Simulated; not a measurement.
Reactions of AlFH₂O₂, SMILES `[OH][Al]([OH])[F]`.

Computed with an electronic-structure code on PBE0-D4/def2-TZVP structures; ΔE is electronic, products minus reactants. CCSD(T)/CBS adds triple-zeta CCSD(T) − MP2 to the extrapolated MP2 energy (def2 sets, frozen cores). This one scheme is used for every species. For Br, Ge outer-core shells are correlated without core-valence functions, which leaves a few kJ/mol of doubt a bond. Scalar relativity is left out up to krypton. One conformer a species, not always the lowest.

(1) Order these by ΔE at CCSD(T)/CBS, lowest first. (Estimate.)
A. `[OH][Al]([OH])[F]` + `BOB[SiH3]` → `B[O][Al]([OH])[F]` + `OB[SiH3]`
B. `[OH][Al]([OH])[F]` + `C[BH][Al]([CH3])[F]` → `C[BH][Al]([OH])[F]` + `[CH3][Al]([OH])[F]`
C. `[OH][Al]([OH])[F]` + `ClC[SiH2]Br` → `[OH][Al]([F])[Cl]` + `OC[SiH2]Br`
D. `[OH][Al]([OH])[F]` + `C#CNC` → `C[NH][Al]([OH])[F]` + `C#CO`
E. `[OH][Al]([OH])[F]` + `[OH][Ge][F]` → `[OH][Al]([F])[F]` + `[OH][Ge][OH]`
F. `[OH][Al]([OH])[F]` + `C[B-]1(F)OC(C(F)(F)F)=CC(C(F)(F)F)=[O+]1` → `[OH][Al-]1([F])[O]C(C(F)(F)F)=CC(C(F)(F)F)=[O+]1` + `CB(O)F`

Largest T1 diagnostic: 0.015, for `C[B-]1(F)OC(C(F)(F)F)=CC(C(F)(F)F)=[O+]1`.

## Answers

(1) F (-128.3 kJ/mol), A (-30.1 kJ/mol), B (-21.2 kJ/mol), E (-5.5 kJ/mol), C (+10.4 kJ/mol), D (+97.2 kJ/mol).

Wall-clock times of runs on species here: PBE0-D4/def2-TZVP vibrational analysis (15 runs), 10 s to 2.5 min each. They ran on 2 to 4 threads of various AMD EPYC and Arm Neoverse processors (where recorded). Some shared hosts; development build.
